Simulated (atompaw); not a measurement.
**Scattering properties, PAW (atompaw) potential for plutonium (Pu)**

```json
{
  "Element": "Pu",
  "Generator": "atompaw 4.2.0.5",
  "Type": "PAW",
  "Functional": "PBE",
  "Relativity": "scalar-relativistic",
  "Frozen core": "[Xe] 4f14 5d10",
  "Valence charge": "16",
  "Reference configuration": "5f6 6s2 6p6 6d0 7s1 7p1",
  "Partial waves": "6s (bound): rc 2.65 bohr; 7s (bound): rc 3.00 bohr; 6p (bound): rc 2.55 bohr; 7p (bound): rc 2.90 bohr; 6d (bound, empty): rc 3.00 bohr; 6d channel at 0.55 Ry: rc 3.00 bohr; 5f (bound): rc 1.95 bohr; 5f channel at 3.15 Ry: rc 3.00 bohr",
  "Local potential": "vpsmatchnc scheme with l = 4 at 0.5 Ry, radius 2.40 bohr",
  "Core correction": "smooth core density matched at 2.85 bohr",
  "Augmentation charge": "besselshape compensation charge, radius 2.95 bohr; PAW radius 3.00 bohr; waves and projectors: custom polynom2 7 10 vanderbiltortho"
}
```

The phase is arctan(r·u′/u) with u = r·R(r), unwrapped; energies in Ry, scanned from -6 to 5 Ry. A pole is an energy at which the radial function vanishes at the test radius. The pseudo phase is shifted by a multiple of π to meet the all-electron one at the reference energy, and phase errors are pseudo minus all-electron; the curves can meet again beyond the range given. Levels narrower than the energy grid can be missing from the lists of poles.

**Question.** For each channel, where are the poles, and over which energies does the pseudopotential scatter like the atom?

**Answer.**

```json
{"channel": "s", "radius (bohr)": "3.01", "reference energy (Ry)": "-0.35", "poles, all-electron": "-3.67, 2.28", "poles, pseudo": "-5.29, -3.67, 2.02", "unbroken range about the reference energy with phases within 0.05 rad": "-5.2 to 2.8", "phase error 1 Ry above the reference energy (rad)": "-0.012"}
{"channel": "p", "radius (bohr)": "3.01", "reference energy (Ry)": "-0.12", "poles, all-electron": "-1.54, 4.10", "poles, pseudo": "-1.55, -0.02, 3.40", "unbroken range about the reference energy with phases within 0.05 rad": "below 0.0", "phase error 1 Ry above the reference energy (rad)": "-3.043"}
{"channel": "d", "radius (bohr)": "3.01", "reference energy (Ry)": "-0.18", "poles, all-electron": "0.84", "poles, pseudo": "0.84, 2.67", "unbroken range about the reference energy with phases within 0.05 rad": "below 2.0", "phase error 1 Ry above the reference energy (rad)": "-0.000"}
{"channel": "f", "radius (bohr)": "3.01", "reference energy (Ry)": "-0.26", "poles, all-electron": "-0.16, 3.86", "poles, pseudo": "-0.15, 3.87", "unbroken range about the reference energy with phases within 0.05 rad": "-0.3 to 0.5", "phase error 1 Ry above the reference energy (rad)": "+0.062"}
```

Note: ghost states, extra bound levels that the all-electron valence spectrum of the same l lacks: s at -72.3 eV, p at -0.39 eV. A true bound ghost makes a file unfit for plane-wave use.

Phases in the f channel:

```tsv
E (Ry)	all-electron	pseudo
-6.00	1.440	1.448
-5.76	1.437	1.446
-5.52	1.435	1.444
-5.28	1.432	1.441
-5.04	1.429	1.439
-4.80	1.426	1.436
-4.56	1.422	1.433
-4.32	1.419	1.429
-4.08	1.415	1.426
-3.84	1.410	1.422
-3.60	1.405	1.418
-3.36	1.400	1.413
-3.12	1.394	1.408
-2.88	1.388	1.403
-2.64	1.381	1.396
-2.40	1.373	1.389
-2.16	1.363	1.381
-1.92	1.353	1.371
-1.68	1.339	1.359
-1.44	1.323	1.345
-1.20	1.301	1.326
-0.96	1.270	1.298
-0.72	1.215	1.247
-0.48	1.047	1.093
-0.24	-1.265	-1.264
0.00	-1.734	-1.710
0.24	-1.834	-1.799
0.48	-1.907	-1.862
0.72	-1.990	-1.930
0.96	-2.106	-2.023
1.20	-2.298	-2.172
1.44	-2.658	-2.455
1.68	-3.281	-3.027
1.92	-3.878	-3.747
2.16	-4.210	-4.167
2.40	-4.386	-4.373
2.64	-4.491	-4.488
2.88	-4.561	-4.560
3.12	-4.612	-4.612
3.36	-4.651	-4.650
3.60	-4.683	-4.682
3.84	-4.710	-4.709
4.08	-4.735	-4.734
4.32	-4.759	-4.758
4.56	-4.783	-4.783
4.80	-4.808	-4.810
```

The phases are scanned on a grid, which can step over a narrow ghost, so a range of agreement may be shorter than given.

Run time: the atompaw run behind this took 19 s on one thread (processor not recorded).
